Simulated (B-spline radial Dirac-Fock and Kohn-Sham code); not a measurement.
## Compton profile of Es⁴⁹⁺

System: Es⁴⁹⁺ in the configuration [Kr] 4d10 4f4.

Input file task.json (cfg lists n, l and occupation; rrms is the nuclear radius in fm):

```json
{"items": [{
  "Z": 99,
  "q": 49,
  "cfg": [[1, 0, 2], [2, 0, 2], [2, 1, 6], [3, 0, 2], [3, 1, 6], [3, 2, 10], [4, 0, 2], [4, 1, 6], [4, 2, 10], [4, 3, 4]],
  "A": 252,
  "rrms": 5.8505,
  "do": ["scatter"],
  "s": [0.0, 0.05, 0.1, 0.15, 0.2, 0.25, 0.3, 0.35, 0.4, 0.45, 0.5, 0.6, 0.7, 0.8, 0.9, 1.0, 1.1, 1.2, 1.4, 1.6, 1.8, 2.0, 2.5, 3.0, 3.5, 4.0, 5.0, 6.0],
  "pz": [0, 0.1, 0.2, 0.3, 0.4, 0.5, 0.6, 0.8, 1.0, 1.2, 1.4, 1.6, 1.8, 2.0, 2.5, 3.0, 4.0, 5.0, 7.0, 10.0, 15.0, 20.0, 30.0, 40.0, 60.0, 100.0],
  "hv_scatter": [1000, 2000, 5000, 8047.8, 10000, 17479.3, 20000, 30000]
}]}
```

Command: `python xray_run.py task.json out`

Calculated with a B-spline atomic structure program, using the impulse approximation on relativistic Hartree-Fock (Dirac-Fock) wave functions, averaged over the configuration. pz is in atomic units of momentum; subshell profiles are per electron, for a selection of subshells; open shells are spread over both j values by their weights.

| pz | J total | J 1s1/2 | J 4p3/2 | J 4d5/2 | J 4f7/2 |
| --- | --- | --- | --- | --- | --- |
| 4 | 1.666 | 0.00656 | 0.0551 | 0.0475 | 0.0362 |
| 5 | 1.556 | 0.00655 | 0.0462 | 0.0456 | 0.0360 |
| 7 | 1.287 | 0.00651 | 0.0258 | 0.0370 | 0.0345 |
| 10 | 0.8911 | 0.00644 | 0.00836 | 0.0185 | 0.0276 |
| 15 | 0.5056 | 0.00627 | 0.00586 | 0.00363 | 0.0123 |
| 20 | 0.3196 | 0.00603 | 0.00313 | 0.00264 | 0.00411 |
| 30 | 0.1409 | 0.00544 | 0.000476 | 0.00146 | 0.000403 |
| 40 | 0.06973 | 0.00475 | 0.000417 | 0.000446 | 4.76e-05 |
| 60 | 0.02331 | 0.00337 | 0.000163 | 3.90e-05 | 1.38e-06 |
| 100 | 0.005772 | 0.00151 | 1.41e-05 | < 1e-6 | < 1e-6 |

Task: What is the peak value J(0), and which subshell contributes most to it?

Result: J(0) = 1.854. The 4d5/2 subshell gives the largest part, 16 %.

Mean momentum ⟨p⟩ by subshell (a.u.): 1s1/2 129, 2s1/2 45.8, 2p1/2 59.0, 2p3/2 45.1, 3s1/2 22.5, 3p1/2 26.7, 3p3/2 22.6, 3d3/2 27.1, 3d5/2 26.0, 4s1/2 12.9, 4p1/2 14.6, 4p3/2 13.0, 4d3/2 14.7, 4d5/2 14.3, 4f5/2 16.0, 4f7/2 15.8.
